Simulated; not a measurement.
C₅H₅F₆FeIP₂⁺, that is FeCpI(PF3)2 with one electron fewer. The state is a doublet with charge 1. Geometry PBE0-D4/def2-SVP, that of the neutral singlet; atoms count from 1.

Cartesian coordinates in Å:
```
Fe -0.1476 0.1841 0.2037
C 0.5244 -1.4842 1.2440
C 0.9802 -1.5055 -0.1163
C -0.1551 -1.5107 -0.9604
C -1.3262 -1.4946 -0.1310
C -0.8928 -1.4875 1.2181
H 1.1491 -1.4717 2.1357
H 2.0176 -1.5153 -0.4486
H -0.1361 -1.5246 -2.0495
H -2.3604 -1.4922 -0.4716
H -1.5411 -1.4240 2.0897
I -1.3893 1.7068 1.9035
P -0.9874 1.3302 -1.3057
F -2.5521 1.2593 -1.5393
F -0.5714 0.9906 -2.8063
F -0.8051 2.8945 -1.3953
P 1.5415 1.3437 0.5225
F 1.5597 2.9063 0.3077
F 2.8402 1.0056 -0.3377
F 2.2517 1.2891 1.9369
```

In the def2 sets I takes a core potential; there is no spin–orbit coupling.

**Question.** Estimate the Mulliken populations from the PBE0/def2-SVP orbitals of the program.

**Answer.** 
```csv
atom,charge (e),spin (α − β),d electrons
Fe1,-0.96,0.98,6.72
C2,0.08,0.02,–
C3,0.03,-0.05,–
C4,0.03,-0.05,–
C5,0.08,0.02,–
C6,0.08,-0.05,–
H7,0.12,0.00,–
H8,0.12,0.00,–
H9,0.12,0.00,–
H10,0.12,0.00,–
H11,0.12,0.00,–
I12,0.10,0.22,–
P13,1.26,-0.05,–
F14,-0.26,0.00,–
F15,-0.27,0.00,–
F16,-0.25,0.00,–
P17,1.26,-0.05,–
F18,-0.25,0.00,–
F19,-0.27,0.00,–
F20,-0.26,0.00,–
```
Mulliken values depend strongly on the basis.

**Question.** Where does the spin sit?

**Answer.** Summed by element: Fe 0.98, C -0.10, H 0.01, I 0.22, P -0.09, F -0.01, of 1 unpaired in all. Largest on single atoms: Fe1 0.98, I12 0.22, C3 -0.05.

**Question.** And the Mayer bond orders between heavy atoms (over 0.3)?

**Answer.** Fe1–C2 0.56 (2.08 Å); Fe1–C3 0.56 (2.06 Å); Fe1–C4 0.56 (2.06 Å); Fe1–C5 0.56 (2.08 Å); Fe1–C6 0.51 (2.09 Å); Fe1–I12 1.12 (2.60 Å); Fe1–P13 1.13 (2.07 Å); Fe1–P17 1.13 (2.07 Å); C2–C3 1.03 (1.43 Å); C2–C6 1.08 (1.42 Å); C3–C4 1.05 (1.41 Å); C4–C5 1.03 (1.44 Å); C5–C6 1.08 (1.42 Å); P13–F14 1.05 (1.58 Å); P13–F15 1.03 (1.59 Å); P13–F16 1.06 (1.58 Å); P17–F18 1.06 (1.58 Å); P17–F19 1.03 (1.59 Å); P17–F20 1.05 (1.58 Å).
